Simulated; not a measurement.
Reactions of CH$_{3}$FOTe (`OC(F)[TeH]`).

Computed with an electronic-structure code on PBE0-D4/def2-TZVP structures; ΔE is electronic, products minus reactants. CCSD(T)/CBS adds triple-zeta CCSD(T) − MP2 to the extrapolated MP2 energy (def2 sets, frozen cores). This one scheme is used for every species, atoms too. DFT in def2-TZVPP. No spin–orbit coupling; open shells (•) take unrestricted orbitals. Spin–orbit coupling would lower the free atoms: a little for C, F, O; strongly for Te. Elements past krypton have def2 core potentials. For Se, Te outer-core shells are correlated without core-valence functions, so the limit isn't a true one: a few kJ/mol of doubt a bond, and 10 to 20 or more in all where bonds break to atoms. Scalar relativity is left out up to krypton. One conformer a species, not always the lowest.

```tsv
reaction	B97M-V (kJ/mol)	revPBE-D4 (kJ/mol)	HF/CBS(def2) (kJ/mol)
`OC(F)[TeH]` + H₂ → `OC[TeH]` + H–F	-62	-60	-79
`OC(F)[TeH]` + H₂ → `OCF` + H₂Te	-69	-46	-104
`OC(F)[TeH]` → C• + F• + 3 H• + O• + Te•	2289	2303	1477
`OC(F)[TeH]` + `C=C=O` → `O=C=C[TeH]` + `OCF`	-20	-15	-35
`OC(F)[TeH]` + H₂S → `FC(S)[TeH]` + H₂O	10	3	19
`OC(F)[TeH]` + `NCF` → `NC(F)[TeH]` + `OCF`	16	15	13
`OC(F)[TeH]` + H₂ → `FC[TeH]` + H₂O	-64	-53	-84
`OC(F)[TeH]` + H₂Se → `OC(F)[SeH]` + H₂Te	-4	1	-7
`OC(F)[TeH]` + `CCl` → `ClC[TeH]` + `OCF`	9	12	-4
`OC(F)[TeH]` + `O[SiH2]F` → `O[SiH](F)[TeH]` + `OCF`	-100	-97	-112
```

Task: Give the CCSD(T)/CBS values in the same order. (Estimate.)

Result: The calculation gave: -79, -62, 2311, -23, -3, 14, -73, 2, 1, -102 kJ/mol.

Largest T1 diagnostic: 0.016, for `C=C=O`.

Wall-clock times of runs on species here (2 to 8 atoms): revPBE-D4/def2-TZVPP single point (20 runs), 0.1 to 7.5 s each; PBE0-D4/def2-TZVPP single point (20 runs), 0.05 to 12 s each; PBE0-D4/def2-TZVP relaxation (20 runs), 0.15 s to 2 min each; PBE0-D4/def2-TZVP vibrational analysis (20 runs), 0.15 s to 5.5 min each. They ran on 2 threads of various AMD EPYC, Arm Neoverse and Intel Xeon processors (where recorded). Some hosts were shared, and the program was a development build.
